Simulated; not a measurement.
**A basis-limit estimate, worked out**

An elementary step of C₂H₉Cl₃NSi₂, doublet (SiCl₃ ([Cl][Si]([Cl])[Cl]) + C₂H₉NSi (CN(C)[SiH3]) → C₂H₈NSi ([CH2][N]([CH3])[SiH3]) + SiHCl₃ ([Cl][SiH]([Cl])[Cl]); bonds formed: H1–Si6; bonds broken: H1–C2). “Start” is the structure reached by relaxing down from the saddle towards the reactants; PBE0-D4/def2-TZVP structures. The saddle:

H1  (-0.905, -0.125, 1.145)
C2  (-1.171, -0.697, -0.242)
N3  (-0.167, -0.259, -1.087)
C4  (-0.291, 1.100, -1.575)
Si5  (1.377, -1.066, -1.152)
Si6  (-0.249, 0.460, 2.553)
Cl7  (0.789, 2.201, 2.174)
Cl8  (1.104, -0.918, 3.260)
Cl9  (-1.594, 0.851, 4.056)
H10  (-2.158, -0.277, -0.433)
H11  (-1.159, -1.759, -0.012)
H12  (0.465, 1.296, -2.338)
H13  (-1.277, 1.246, -2.029)
H14  (-0.167, 1.837, -0.772)
H15  (1.950, -0.810, -2.497)
H16  (2.334, -0.571, -0.125)
H17  (1.118, -2.509, -0.927)
(Å)

Basis: def2-TZVPP and def2-QZVPP; cores frozen in the correlated methods; orbitals are unrestricted.

Energies in eV:

| quantity | saddle | start |
| --- | --- | --- |
| Hartree–Fock, triple zeta (X = 3) | -56925.94992 | -56926.51740 |
| Hartree–Fock, quadruple zeta (X = 4) | -56927.65882 | -56928.21712 |
| MP2 correlation, X = 3 | -37.28464 | -37.72165 |
| MP2 correlation, X = 4 | -40.42517 | -40.87209 |
| CCSD(T) correlation, X = 3 | -41.74292 | -42.01456 |

Question: Work out the barrier at the basis limit: extrapolate Hartree–Fock as E(X) = E∞ + A exp(−7.88 √X) and the MP2 correlation as E(X) = E∞ + B X^−2.97 (the exponents that Neese and Valeev fitted for def2-TZVPP and QZVPP), then add CCSD(T) − MP2 in triple zeta.

Answer: Each step is linear, so take the differences first (saddle − start): Hartree–Fock 0.56748 (X = 3) and 0.55830 (X = 4); MP2 correlation 0.43701 and 0.44692; CCSD(T) correlation 0.27164.
Two points give E∞ = E(4) + w [E(4) − E(3)], with w = 1/(exp(7.88 (2 − √3)) − 1) = 0.1377 for Hartree–Fock and w = 1/((4/3)^2.97 − 1) = 0.7407 for the correlation.
Hartree–Fock: 0.55830 + 0.1377 × (-0.00918) = 0.5570 eV.
MP2 correlation: 0.44692 + 0.7407 × 0.00991 = 0.4543 eV.
CCSD(T) − MP2: 0.27164 − 0.43701 = -0.1654 eV.
Sum: 0.5570 + 0.4543 + (-0.1654) = 0.8459 eV, or 19.51 kcal/mol. Plain CCSD(T) in triple zeta gives 0.8391 eV, so the larger basis shifts the result by 0.0068 eV.

T1 diagnostic: at most 0.015. ⟨S²⟩ of the unrestricted Hartree–Fock references: 0.76 to 0.78 (a pure state has 0.75).

Radical steps of this kind take place in plasma deposition and etching.

Labels in which every atom is bracketed show which atoms are joined, not bond orders.

For scale, one of the runs: CCSD(T)/def2-TZVPP, 429 basis functions, launched by `dft run in.yaml --threads 11 --pin off --events-out ev --progress --plain --max-ram 174080MiB --backend cuda --devices 0, --max-vram 75GiB`. Time: 53 s of wall clock on 11 CPU threads of an AMD EPYC 7R13 and one NVIDIA H100; the host was shared. Peak host memory: 1.1 GiB.
